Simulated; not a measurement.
Consider the redistribution: `Cl[SiH](Cl)[O][GeH3]` + dimethyl telluride → `C[Te][GeH3]` + `CO[SiH](Cl)Cl`.

Program: an electronic-structure code. Geometries: PBE0-D4/def2-TZVP. ΔE: electronic, gas phase. CBS: MP2 limit from def2 TZ/QZ plus the TZ coupled-cluster correction, frozen cores. Functionals use def2-TZVPP. B3LYP here is the variant with VWN-RPA as its local correlation; programs differ in this. Elements past krypton have def2 core potentials. For Ge, Te outer-core shells are correlated without core-valence functions, which leaves a few kJ/mol of doubt a bond. Scalar relativity is left out up to krypton. One conformer a species, not always the lowest.

Is it downhill or uphill in electronic energy at CCSD(T)/CBS, and by how much? (Estimate.)

The calculation gave: Uphill: ΔE = +40.7 kJ/mol.

What do these levels give: PBE0-D4, B3LYP-D4, r2SCANh, MP2/def2-QZVPP, HF/CBS(def2), MP2/CBS(def2)? (An estimate is asked.)

The program gave: PBE0-D4 25.6, B3LYP-D4 31.9, r2SCANh 31.1, MP2/def2-QZVPP 45.0, HF/CBS(def2) 39.3, MP2/CBS(def2) 43.7 kJ/mol.

Largest T1 diagnostic among the species: 0.011.

Leaving LDA and LC-ωPBE aside and taking each functional with its dispersion term where it has one, the values, not all of them listed here, spread over 17.6 kJ/mol, from PBE-D4 to B97M-V. LDA lies −5.2 kJ/mol from PBE without D4. In def2-TZVPP, CCSD(T) changes the Hartree–Fock value by +5.1 kJ/mol (the triples alone add +0.5 kJ/mol) and MP2 changes it by +8.2 kJ/mol.

Wall-clock times of runs on species here (9 atoms): PBE-D4/def2-TZVPP single point (4 runs), 2 to 4.5 s each; B3LYP-D4/def2-TZVPP single point (4 runs), 3.6 to 8.5 s each; PBE0-D4/def2-TZVP relaxation (4 runs), 18 to 36 s each; CCSD(T)/def2-TZVPP single point (4 runs), 2.1 to 3.6 min each. They ran on 2 to 4 threads of various AMD EPYC and Arm Neoverse processors (where recorded). Some hosts were shared with other jobs. The program was a development build.
